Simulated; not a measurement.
A run on `CS[Si]O[SiH3]` with other settings.

```yaml
crystal:
  periodic: [false, false, false]
  atoms:
    - {symbol: C, position_ang: [0.080793, 2.221344, -1.138813]}
    - {symbol: S, position_ang: [-0.598487, 0.967575, -2.582160]}
    - {symbol: Si, position_ang: [-0.739286, -1.241320, -1.664208]}
    - {symbol: O, position_ang: [-0.156841, -0.969759, 0.073427]}
    - {symbol: Si, position_ang: [0.142081, -1.914565, 1.629087]}
    - {symbol: H, position_ang: [0.262216, 1.610267, -0.099883]}
    - {symbol: H, position_ang: [-0.747349, 3.099999, -0.965008]}
    - {symbol: H, position_ang: [1.128310, 2.720298, -1.515382]}
    - {symbol: H, position_ang: [1.747374, -1.776639, 2.034070]}
    - {symbol: H, position_ang: [-0.247982, -3.518623, 1.417861]}
    - {symbol: H, position_ang: [-0.797356, -1.262422, 2.834082]}
basis:
  gaussian: {orbitals: 6-31G, fitting: {mean_field: def2-universal-jkfit}, point_charges: [{charge: -1.00, position_ang: [6.031, 0.873, 0.018]}]}
total_charge: 1
magnetization: {spin_polarized: true, initial_magnetization: 1}
hamiltonian: {xc: {name: RPBE}}
output: {forces: true}
```

```sh
$ dft run in.yaml --threads 4 --pin off --events-out ev --progress --plain --max-ram 10444MiB
```

Output, abridged:

```
Functional definition: RPBE
644 factors; integrals over basis functions are off by at most 1.1e-1 eV
mean field evaluation 1: about -29739.6399 eV, gradient 6.5e1 eV
mean field evaluation 2: about -29540.7293 eV, gradient 1.5e2 eV
mean field evaluation 4: about -29751.7485 eV, gradient 2.7e1 eV
mean field evaluation 8: about -29758.9540 eV, gradient 7.5e0 eV
mean field evaluation 16: about -29759.4721 eV, gradient 2.2e-1 eV
mean field evaluation 32: about -29759.5223 eV, gradient 2.2e-4 eV
mean field evaluation 64: about -29759.5244 eV, gradient 1.7e-4 eV
mean field -29759.52444639 eV, -1093.6423516746 hartree, gradient 3.0e-6 eV, S^2 0.758677; 10 other end points of the search recorded, 0 dependent functions left out
reference -29759.52448929 eV, -1093.6423532512 hartree; 32, 31 occupied and 37, 38 virtual orbitals, 644 factors
Total energy: -29759.52448929 eV, -1093.6423532512 hartree
Atom 0 at     0.080793     2.221344    -1.138813 Å, force     0.284635     1.143688     1.662089 eV/Å
Atom 1 at    -0.598487     0.967575    -2.582160 Å, force     0.712470     1.052911     1.047081 eV/Å
Atom 2 at    -0.739286    -1.241320    -1.664208 Å, force     0.831230     0.443625     2.356377 eV/Å
Atom 3 at    -0.156841    -0.969759     0.073427 Å, force    -0.787200    -0.836420    -1.787355 eV/Å
Atom 4 at     0.142081    -1.914565     1.629087 Å, force     0.805658    -0.686884     1.514195 eV/Å
Atom 5 at     0.262216     1.610267    -0.099883 Å, force    -0.345590     1.287947    -2.612462 eV/Å
Atom 6 at    -0.747349     3.099999    -0.965008 Å, force     1.814495    -2.141670    -0.630848 eV/Å
Atom 7 at     1.128310     2.720298    -1.515382 Å, force    -2.306643    -1.348920     0.553874 eV/Å
Atom 8 at     1.747374    -1.776639     2.034070 Å, force    -1.852459    -0.052567    -0.637265 eV/Å
Atom 9 at    -0.247982    -3.518623     1.417861 Å, force     0.272148     1.766018     0.047845 eV/Å
Atom 10 at    -0.797356    -1.262422     2.834082 Å, force     0.861008    -0.590115    -1.482102 eV/Å
Dipole moment:     0.249005     0.024732     0.080273 e Å
```

Hardware: 4 threads of an Intel Xeon Platinum 8488C on a shared host. Wall time 4 s, peak host memory 0.16 GiB.
